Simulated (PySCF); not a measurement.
A series of related compounds: AlMe2(mmp), C7H17AlO2; AlMe2(amdMe) (SMILES CC1[N](C)[Al]([CH3])([CH3])<-[N]=1C); SMILES CC1=CC(C)=[S]->[Al]([CH3])([CH3])[S]1, C7H13AlS2; AlMe2(fmdMe), C5H13AlN2; AlMe2(tfac) (CC1=CC(=[O]->[Al]([CH3])([CH3])[O]1)C(F)(F)F, C7H10AlF3O2); AlMe2(acac) (CC1=CC(C)=[O]->[Al]([CH3])([CH3])[O]1, C7H13AlO2); `CC1C[N](C)(C)->[Al]([CH3])([CH3])[O]1`, C7H18AlNO; AlMe2(dmamp), C8H20AlNO.

All values are calculated (PySCF 2.14): PBE0-D3(BJ)/def2-SVP geometry, shielding tensors at B3LYP/pcSseg-1 (pcSseg-2 on Al) (GIAO). In vacuum, one averaged value for each set of equivalent atoms, non-relativistic, single conformer.

Scale: [Al(H2O)6]3+ for ²⁷Al (reference shieldings calculated alike).

How does the ²⁷Al shift change along the series?

Results:


```csv
compound,change,δ (ppm),HOMO–LUMO gap (eV)
AlMe2(mmp),chelate: acac to mmp,183.9,6.89
AlMe2(amdMe),chelate: acac to amdMe,184.1,5.87
AlMe2(sacsac),chelate: acac to sacsac,187.7,3.47
AlMe2(fmdMe),chelate: acac to fmdMe,180.9,6.11
AlMe2(tfac),chelate: acac to tfac,171.0,4.15
AlMe2(acac),base,166.5,4.45
AlMe2(dmap),chelate: acac to dmap,182.7,6.81
AlMe2(dmamp),chelate: acac to dmamp,182.3,6.82
```

The averaged S atoms aren't alike in the static structure (σ from 272 to 321 ppm); the average presumes fast exchange among these sites.

Time and hardware: 8 timed runs behind this (B3LYP/pcSseg-1 Al:pcSseg-2 NMR shielding; inputs of 21 to 31 atoms) took 22 to 60 s of wall time each (median 40 s), on 2 threads of various AMD EPYC and Intel Xeon processors. The hosts were shared with other jobs.
